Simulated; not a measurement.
Species: Og I. Configuration: [Rn] 5f14 6d10 7s2 7p6 (a chosen configuration; the ground configuration is not known).

Calculated with a radial shooting solver on a logarithmic mesh with Libxc functionals: Dirac Kohn-Sham, SOGGA, spin-unpolarised, spherical densities, point nucleus.

Energy parts (hartree):
| part | energy |
|---|---|
| total | -55184.4105 |
| kinetic | 88762.6021 |
| electron-nucleus | -162293.2274 |
| Hartree | 19125.2651 |
| exchange-correlation | -779.0502 |

Orbitals (lengths in bohr, moments of r in powers of bohr; r(max) is where P^2 peaks):
orbital,occ.,eigenvalue (hartree),r(max),<r>,small-component weight
1s1/2,2,-8260.860,0.004352,0.008652,2.43e-01
2s1/2,2,-1728.366,0.03058,0.03559,6.08e-02
2p1/2,2,-1673.673,0.01908,0.02723,6.09e-02
2p3/2,4,-1124.183,0.03247,0.04197,4.34e-02
3s1/2,2,-468.6404,0.08949,0.09576,2.13e-02
3p1/2,2,-445.2297,0.08118,0.08839,2.12e-02
3p3/2,4,-310.8410,0.1069,0.1147,1.60e-02
3d3/2,4,-280.2699,0.08039,0.09745,1.59e-02
3d5/2,6,-259.3667,0.08637,0.1042,1.50e-02
4s1/2,2,-137.9110,0.1992,0.2061,8.41e-03
4p1/2,2,-126.9569,0.1940,0.2020,8.28e-03
4p3/2,4,-87.95996,0.2406,0.2493,6.27e-03
4d3/2,4,-72.90141,0.2266,0.2401,6.03e-03
4d5/2,6,-67.11207,0.2379,0.2520,5.66e-03
4f5/2,6,-47.43635,0.1928,0.2307,5.30e-03
4f7/2,8,-45.70378,0.1976,0.2362,5.14e-03
5s1/2,2,-38.15814,0.3947,0.4044,3.29e-03
5p1/2,2,-33.26809,0.3980,0.4102,3.16e-03
5p3/2,4,-21.64499,0.4834,0.5001,2.33e-03
5d3/2,4,-15.12301,0.4952,0.5224,2.08e-03
5d5/2,6,-13.57703,0.5176,0.5471,1.93e-03
6s1/2,2,-8.18152,0.7642,0.7990,1.08e-03
6p1/2,2,-6.31410,0.7966,0.8431,9.71e-04
5f5/2,6,-5.74745,0.5421,0.6067,1.51e-03
5f7/2,8,-5.38831,0.5535,0.6208,1.45e-03
6p3/2,4,-3.53484,0.9838,1.056,6.40e-04
6d3/2,4,-1.42907,1.119,1.264,4.45e-04
6d5/2,6,-1.17414,1.181,1.346,3.94e-04
7s1/2,2,-1.01887,1.611,1.788,2.31e-04
7p1/2,2,-0.53981,1.806,2.084,1.67e-04
7p3/2,4,-0.19870,2.461,2.973,7.66e-05

The highest occupied level is 7p3/2 at -5.407 eV. The density falls to 0.001 e/bohr^3 at r = 4.85 bohr. Summed over all electrons, <r^2> = 98.56 bohr^2, which gives a Langevin (diamagnetic) susceptibility term of -78.1 x 10^-6 cm^3/mol.

Run on one thread of a shared host, so times are rough (Arm Neoverse V2): 0.23 s of CPU time, 0.23 s wall, 15 iterations on 2728 mesh points.
